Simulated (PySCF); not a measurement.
AlAt: frontier orbitals

TPSSh at R = 2.659 Å; PySCF, scalar-relativistic core potentials, basis sets Al def2-SVPD, At def2-SVPD with ECP60. State: ¹Σ⁺ (singlet), closed shell. Only the outer orbitals are listed, counted within each symmetry, core potentials removing the inner ones.

```json
{"orbital": "7σ", "occ.": "2", "ε (eV)": "-19.63", "on Al (%)": "2", "main shells (%)": "98 At s"}
{"orbital": "8σ", "occ.": "2", "ε (eV)": "-9.61", "on Al (%)": "54", "main shells (%)": "52 Al s, 42 At p"}
{"orbital": "4π", "occ.": "2", "ε (eV)": "-6.80", "on Al (%)": "7", "main shells (%)": "93 At p"}
{"orbital": "4π", "occ.": "2", "ε (eV)": "-6.80", "on Al (%)": "7", "main shells (%)": "93 At p"}
{"orbital": "9σ", "occ.": "2", "ε (eV)": "-6.22", "on Al (%)": "62", "main shells (%)": "41 Al s, 38 At p, 21 Al p"}
{"orbital": "5π", "occ.": "0", "ε (eV)": "-2.36", "on Al (%)": "90", "main shells (%)": "88 Al p"}
{"orbital": "5π", "occ.": "0", "ε (eV)": "-2.36", "on Al (%)": "90", "main shells (%)": "88 Al p"}
{"orbital": "10σ", "occ.": "0", "ε (eV)": "-0.64", "on Al (%)": "59", "main shells (%)": "48 Al p, 21 At s, 17 At p"}
```

Which are the highest filled and the lowest empty level, where do they sit, and how wide is the gap?

Highest filled 9σ at -6.22 eV (in %: 41 Al s, 38 At p, 21 Al p); lowest empty 5π at -2.36 eV (in %: 88 Al p); the gap at TPSSh is 3.86 eV.

```json
{
 "bond order (Mayer)": "1.17",
 "⟨S²⟩": "0.000",
 "charge on Al (Mulliken, basis-dependent)": "0.35",
 "charge on Al (Löwdin, basis-dependent)": "0.13",
 "dipole moment (positive dipole means Al(−)At(+))": "-1.55 D"
}
```

Spin–orbit coupling is left out, which matters for elements this heavy, above all for dissociation energies.
